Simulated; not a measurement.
Reactions of C₂H₉ClSi₂, SMILES `C[SiH2]C[SiH2]Cl`.

Computed with an electronic-structure code on PBE0-D4/def2-TZVP structures; ΔE is electronic, products minus reactants. CCSD(T)/CBS is the MP2 limit (def2-TZVPP, def2-QZVPP) plus CCSD(T) − MP2 in def2-TZVPP, frozen cores. This one scheme is used for every species. Functionals use def2-TZVPP. Elements past krypton have def2 core potentials. For Ge, Sn outer-core shells are correlated without core-valence functions, which leaves a few kJ/mol of doubt a bond. Scalar relativity is left out up to krypton. Each species was taken in one conformer, which may not be the lowest.

```
                                                              reaction  CCSD(T)/CBS(def2) (eV)
             `C[SiH2]C[SiH2]Cl` + `OCO` → `C[SiH2]C(O)O` + `C[SiH2]Cl`                    0.34
                             `C[SiH2]C[SiH2]Cl` → `[SiH3]CC([SiH3])Cl`                       ?
                    `C[SiH2]C[SiH2]Cl` + H₂O → `C[SiH2]C[SiH2]O` + HCl                    0.14
       `C[SiH2]C[SiH2]Cl` + `O[SiH3]` → `[SiH3]OC[SiH2]Cl` + `C[SiH3]`                    1.25
`C[SiH2]C[SiH2]Cl` + `[NH2][SnH3]` → `C[SiH2][NH][SnH3]` + `C[SiH2]Cl`                   -0.62
                     `C[SiH2]C[SiH2]Cl` + H₂ → `C[SiH2]Cl` + `C[SiH3]`                       ?
                  `C[SiH2]C[SiH2]Cl` + HCl → `Cl[SiH2]C[SiH2]Cl` + CH₄                   -1.08
                           `C[SiH2]C[SiH2]Cl` → `C[SiH2]Cl` + `C[SiH]`                    2.49
  `C[SiH2]C[SiH2]Cl` + `[OH][GeH3]` → `C[SiH2][O][GeH3]` + `C[SiH2]Cl`                   -1.08
                   `C[SiH2]C[SiH2]Cl` + H–F → `F[SiH2]Cl` + `C[SiH2]C`                       ?
```

Fill in the missing values. (Estimate.)

The program gave: `C[SiH2]C[SiH2]Cl` → `[SiH3]CC([SiH3])Cl`: +2.37 eV; `C[SiH2]C[SiH2]Cl` + H₂ → `C[SiH2]Cl` + `C[SiH3]`: -0.14 eV; `C[SiH2]C[SiH2]Cl` + H–F → `F[SiH2]Cl` + `C[SiH2]C`: -1.28 eV.

Largest T1 diagnostic: 0.013, for `[NH2][SnH3]`.

Wall-clock times of runs on species here (2 to 15 atoms): PBE0-D4/def2-TZVPP single point (22 runs), 0.05 to 13 s each on 2 to 4 threads, plus one NVIDIA H100 GPU for 3 of the runs; PBE0-D4/def2-TZVP vibrational analysis (15 runs), 0.15 s to 2.5 min each on 2 to 4 threads, plus one NVIDIA H100 GPU for one of the runs. They ran on various AMD EPYC, Arm Neoverse and Intel Xeon processors (where recorded). Some hosts and some GPUs were shared, and the program was a development build.
